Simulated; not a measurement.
C2H5BClFO can be A, `CCOB(F)Cl`, or B, `CC(O)(F)BCl`.

Computed with an electronic-structure code on PBE0-D4/def2-TZVP structures; ΔE is electronic, products minus reactants. CCSD(T)/CBS adds triple-zeta CCSD(T) − MP2 to the extrapolated MP2 energy (def2 sets, frozen cores). DFT in def2-TZVPP. B3LYP here is the variant with VWN-RPA as its local correlation; programs differ in this. Each species was taken in one conformer, which may not be the lowest.

Which is lower in electronic energy at CCSD(T)/CBS, and by how much? (An estimate is asked.)

The program gave: A, by 330.8 kJ/mol.

Give E(B) − E(A) in kJ/mol with ωB97M-V, CCSD/def2-TZVPP, B3LYP-D4, PBE-D4, B2PLYP, B3LYP, PBE0-D4. (An estimate is asked.)

The calculation gave: ωB97M-V 327.4, CCSD/def2-TZVPP 333.8, B3LYP-D4 331.7, PBE-D4 318.2, B2PLYP 335.6, B3LYP 332.6, PBE0-D4 325.4. None reverses the order clearly.

Largest T1 diagnostic: 0.012.

In def2-TZVPP, CCSD(T) changes the Hartree–Fock value by −12.5 kJ/mol (the triples alone add −2.4 kJ/mol) and MP2 changes it by −4.1 kJ/mol. From PBE to PBE0 (25 % exact exchange), in def2-TZVPP and without D4, E(B) − E(A) moves by +7.1 kJ/mol.

Wall times of runs on species here (11 atoms): PBE-D4/def2-TZVPP single point (2 runs), 3.2 to 3.3 s each; CCSD(T)/def2-TZVPP single point (2 runs), 3.5 to 5.5 min each. They ran on 4 threads of AMD EPYC 7B13 or Arm Neoverse V1. The hosts were shared, so the times are rough. The program was a development build.
